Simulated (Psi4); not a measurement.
C$_{4}$H$_{10}$O, triplet, at the geometry of the source list (a higher spin typed on purpose: for a closed-shell molecule this is an excited state).

Input for Psi4:
```
memory 2 GB

molecule {
0 3
C     2.33990000    0.29140000   -0.07890000
C     0.85370000    0.58230000    0.05270000
O     0.20670000   -0.58960000    0.50070000
C    -1.18120000   -0.45810000    0.70320000
C    -1.99870000   -0.47500000   -0.58790000
H     2.74080000   -0.02680000    0.87880000
H     2.49490000   -0.50500000   -0.80050000
H     2.86400000    1.18340000   -0.41010000
H     0.68380000    1.39660000    0.77700000
H     0.44960000    0.90350000   -0.91850000
H    -1.39240000    0.46320000    1.26820000
H    -1.45480000   -1.31780000    1.32140000
H    -3.05810000   -0.48750000   -0.34760000
H    -1.75520000   -1.36380000   -1.16360000
H    -1.79300000    0.40310000   -1.19500000
}

set {
  basis sto-3g
  reference uhf
}

energy('lccd')
print_variables()
```

Question: Give the SCF-reference <S^2> at the level LCCD/STO-3G in Psi4 1.11.

Answer: 2.010

Question: Give the MP2 correlation energy at the level LCCD/STO-3G.

Answer: -0.2316 Eh

Question: Estimate the number of basis functions that LCCD/STO-3G returns for this input.

Answer: 35

Question: Estimate the nuclear repulsion energy that LCCD/STO-3G returns for this input.

Answer: 191.8241 Eh

Question: Predict the total energy from LCCD/STO-3G.

Answer: -229.2569 Eh

These values belong to the state on which the SCF converged, which isn't shown to be the lowest.
